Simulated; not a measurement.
Gas-phase electronic energies from the program, PBE0-D4/def2-TZVP geometries. CCSD(T)/CBS adds triple-zeta CCSD(T) − MP2 to the extrapolated MP2 energy (def2 sets, frozen cores). Functionals use def2-TZVPP. B3LYP here is the variant with VWN-RPA as its local correlation; programs differ in this. For Se outer-core shells are correlated without core-valence functions, which leaves a few kJ/mol of doubt a bond. Scalar relativity is left out up to krypton. Each species was taken in one conformer, which may not be the lowest.

Consider the redistribution: `[SiH3][NH][AlH][SeH]` + `CO[SiH](Cl)Cl` → `C[O][AlH][SeH]` + `[SiH3]N[SiH](Cl)Cl`.

```csv
level,ΔE (kJ/mol)
r2SCAN-D4,8.8
B3LYP-D4,6.6
PBE,5.2
r2SCAN,8.7
B3LYP,4.6
MP2/def2-TZVPP,8.8
CCSD/def2-TZVPP,8.3
HF/def2-QZVPP,6.9
```

(1) What does CCSD(T)/CBS give? (An estimate is asked.)

Largest T1 diagnostic among the species: 0.011.

Answers

(1) The calculation gave: +9.1 kJ/mol. The listed levels differ from it by -0.3, -2.5, -3.9, -0.4, -4.5, -0.3, -0.8, -2.2 kJ/mol.

CCSD(T)/CBS has its own doubt, a few kJ/mol and more with outer-core shells, so smaller differences from it don't rank the levels.

Wall-clock times of runs on species here (9 to 10 atoms): PBE0-D4/def2-TZVPP single point (4 runs), 2.1 to 4.6 s each; PBE0-D4/def2-TZVP vibrational analysis (2 runs), 2.3 to 2.9 min each. They ran on 4 threads of various Arm Neoverse and Intel Xeon processors. The hosts were shared, and the program was a development build.
